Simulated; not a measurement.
Species: H$_{2}$BO$_{3}$, charge 0, doublet. H2BO3 (SMILES [O]B(O)O, doublet).
B3LYP-D3(BJ)/def2-TZVP minimum from the program:
```
B
O 1 1.3667
H 2 0.9606 1 116.04
O 1 1.3667 2 128.26 3 -8.79
H 4 0.9606 1 116.04 2 -8.79
O 1 1.3782 2 115.87 3 171.21
```
Charge 0, spin multiplicity 2.

Property: atomisation energy (electronic, to ground-state atoms), in kJ/mol. Radicals and triplets start from unrestricted determinants; spin-orbit coupling is neglected. CBS(X,Y): correlation extrapolated as X^-3, Hartree-Fock from the larger set. A bracket is a step between two methods taken in the basis named. The functionals are non-relativistic, so their misses hold any scalar relativity. Double hybrids freeze cores in their MP2 part. '+ core + X2C': CCSD(T) terms for core correlation (cc-pwCVTZ) and scalar relativity (cc-pVTZ-DK). Where a partner has so few electrons that a lower coupled-cluster level is exact, that level stands in.

CCSD(T)/CBS(cc-pVTZ,cc-pVQZ) + [CCSDT(Q) - CCSD(T)]/cc-pVDZ + core + X2C gives 2532.4 kJ/mol.

Task: What does PBE/def2-TZVPD give here, and how do the other levels compare?

Result: PBE gives 2589.6 kJ/mol, 57.2 kJ/mol above it. Differences of the others: r2SCAN/def2-TZVPD 13.6; B3LYP/def2-TZVPD -26.5; PBE0/def2-TZVPD -23.3; wB97M-V/def2-TZVPD -0.6; B2PLYP/def2-TZVPD -34.8; CCSD(T)/CBS(cc-pVTZ,cc-pVQZ) + core + X2C -3.3 kJ/mol. Nearer than PBE: r2SCAN/def2-TZVPD, B3LYP/def2-TZVPD, PBE0/def2-TZVPD, wB97M-V/def2-TZVPD, B2PLYP/def2-TZVPD, CCSD(T)/CBS(cc-pVTZ,cc-pVQZ) + core + X2C.
